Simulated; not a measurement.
```yaml
crystal:
  periodic: [false, false, false]
  atoms:
    - {symbol: Cu, position_ang: [1.046705, 0.798456, 0.139331]}
    - {symbol: Cu, position_ang: [-1.046376, -0.798122, -0.143285]}
    - {symbol: Br, position_ang: [-1.201987, 1.514863, 0.069956]}
    - {symbol: Br, position_ang: [1.201671, -1.515332, -0.065112]}
    - {symbol: Br, position_ang: [-2.165121, -2.731733, -0.395043]}
    - {symbol: Br, position_ang: [2.165108, 2.731868, 0.394153]}
basis:
  gaussian: {orbitals: def2-TZVP}
magnetization: {spin_polarized: true, initial_magnetization: 2}
hamiltonian: {xc: pbe0, dispersion: d4}
scf: {omitted_lower_state_checks: [starts]}
output: {orbitals: {seedname: orbitals}}
```

```sh
$ dft run in.yaml --threads 4 --pin off --events-out ev --progress --plain --max-ram 4787MiB
```

Question: Does this run fit into the memory that it is given?

Answer: No. It has 282 basis functions, and the program plans for 6 GiB where 5 GiB are given.

Timing: the PBE0-D4/def2-TZVP single point behind this (6 atoms in its input) lasted 2.6 s of wall time on 4 threads of Intel Xeon Platinum 8259CL. The host was shared, and the program was a development build.
